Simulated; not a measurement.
Results of a calculation; reference values are marked as such.
Task: The mean radii <r> (bohr) of the occupied orbitals of an atom or ion are listed with their occupations. Code: a radial shooting solver on a logarithmic mesh with Libxc functionals. Model: scalar-relativistic Kohn-Sham, SCAN, spin-polarised, spherical densities, finite nucleus; meta-GGA in the generalised Kohn-Sham scheme; Fermi nuclear charge, rms radius of each element as measured or else 0.836 A^(1/3) + 0.57 fm.

| orbital | occ. | <r> |
|---|---|---|
| 1s up | 1 | 0.008799 |
| 1s down | 1 | 0.008799 |
| 2s up | 1 | 0.03705 |
| 2s down | 1 | 0.03705 |
| 2p up | 3 | 0.03875 |
| 2p down | 3 | 0.03875 |
| 3s up | 1 | 0.09755 |
| 3s down | 1 | 0.09755 |
| 3p up | 3 | 0.1092 |
| 3p down | 3 | 0.1092 |
| 3d up | 5 | 0.1015 |
| 3d down | 5 | 0.1015 |
| 4s up | 1 | 0.2081 |
| 4s down | 1 | 0.2081 |
| 4p up | 3 | 0.2383 |
| 4p down | 3 | 0.2383 |
| 4d up | 5 | 0.2468 |
| 4d down | 5 | 0.2468 |
| 4f up | 7 | 0.2331 |
| 4f down | 7 | 0.2331 |
| 5s up | 1 | 0.4076 |
| 5s down | 1 | 0.4076 |
| 5p down | 3 | 0.4775 |
| 5p up | 3 | 0.4775 |
| 5d down | 5 | 0.5342 |
| 5d up | 5 | 0.5341 |
| 6s down | 1 | 0.8057 |
| 6s up | 1 | 0.8052 |
| 5f up | 7 | 0.6106 |
| 5f down | 7 | 0.6106 |
| 6p down | 3 | 1.003 |
| 6p up | 3 | 1.002 |
| 6d down | 5 | 1.294 |
| 6d up | 5 | 1.299 |
| 7s up | 1 | 1.807 |
| 7s down | 1 | 1.778 |
| 7p up | 3 | 2.532 |
| 7p down | 2 | 2.575 |
| 6f up | 1 | 17.68 |

Name the element and its charge. Open shells, if any, are filled with parallel spins first.

Result: Z = 118, oganesson, charge 0: Og in [Rn] 5f14 6d10 7s2 7p5 6f1. The 1s radius gives Z: for a bare nucleus <r> = (2 gamma + 1)/(2Z) with gamma = sqrt(1 - (Z/c)^2), 0.008546 bohr for Z = 118, and screening makes it slightly larger (0.008799 here). The occupations add up to 118, and the charge is Z minus that.

The calculation behind this took 0.45 s on one thread of Arm Neoverse V2. The host was shared with other jobs, which can slow a run.
